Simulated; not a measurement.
GeC6⁺. Total charge 1; doublet. Geometry PBE0-D4/def2-SVP.

```
atom   x (Å)   y (Å)   z (Å)
 Ge1  -1.005  -0.273   2.071
  C2   0.479   0.753   1.254
  C3   0.220  -0.218  -1.452
  C4   1.084   0.957   0.149
  C5   1.129   0.637  -1.140
  C6  -0.796  -0.966  -1.057
  C7  -1.111  -0.890   0.174
```

Another isomer (doublet) lies 0.43 eV lower at PBE0-D4/def2-TZVP; other spin states weren't run for this one.

(1) Estimate the α-spin orbital energies around the gap (eV) with PBE-D4/def2-TZVP, r2SCAN-D4/def2-TZVP, PBE0-D4/def2-TZVP, BHLYP-D4/def2-TZVP.

## Answers

(1) 
```tsv
orbital	PBE-D4/def2-TZVP	r2SCAN-D4/def2-TZVP	PBE0-D4/def2-TZVP	BHLYP-D4/def2-TZVP
HOMO−5	-15.86	-16.34	-17.43	-18.75
HOMO−4	-13.88	-14.16	-15.07	-16.00
HOMO−3	-13.52	-13.83	-14.72	-15.75
HOMO−2	-13.00	-13.30	-14.10	-15.11
HOMO−1	-12.52	-12.75	-13.52	-14.39
HOMO	-12.15	-12.56	-13.35	-14.33
LUMO	-9.27	-9.23	-8.40	-7.31
LUMO+1	-8.95	-8.87	-8.16	-7.25
LUMO+2	-8.66	-8.60	-7.85	-6.83
LUMO+3	-8.55	-8.40	-7.50	-6.25
LUMO+4	-7.30	-7.12	-6.26	-5.00
LUMO+5	-5.67	-5.31	-4.72	-3.79
β HOMO	-12.36	-12.56	-13.30	-14.09
β LUMO	-11.13	-10.86	-10.24	-9.18
```

Wall-clock times with 7 atoms in the input: PBE-D4/def2-TZVP single point, 4.8 s; r2SCAN-D4/def2-TZVP single point, 11 s; PBE0-D4/def2-TZVP single point, 12 s; BHLYP-D4/def2-TZVP single point, 14 s. They ran on 4 threads of Arm Neoverse V1. Each time covers all that its run computed. The hosts were shared with other jobs. The program was a development build.
